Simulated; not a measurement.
```xyz
11

C    -0.7380    1.1233   -1.6170
O     0.0292    0.7160   -0.5165
Ta    0.1950   -0.6510    0.7739
O    -1.0153   -1.8422    0.4769
O    -0.1039    0.0226    2.5446
O     1.9300   -1.4380    0.6067
H    -1.5313    0.4017   -1.8329
H    -0.0942    1.2190   -2.4956
H    -1.1900    2.0968   -1.4083
H     0.3559    0.7014    3.0377
H     2.1625   -2.3496    0.4305
```

Total charge 0; spin multiplicity 1. Ta: def2 effective core potential.

(1) List the PBE0/def2-TZVPP orbital energies in eV. (Best estimate.)

Answers

(1) The program gave: Occupied: -523.15, -522.94, -522.78, -521.85, -279.67, -75.74, -41.83, -41.55, -41.51, -28.18, -27.56, -27.34, -24.32, -19.20, -14.49, -14.29, -13.62, -13.02, -12.99, -10.76, -10.66, -10.43, -9.76, -9.36, -9.10, -8.82, -8.72, -8.63. Lowest empty: -0.26, -0.03, 0.14, 0.94, 1.03, 1.27, 1.62, 1.70.
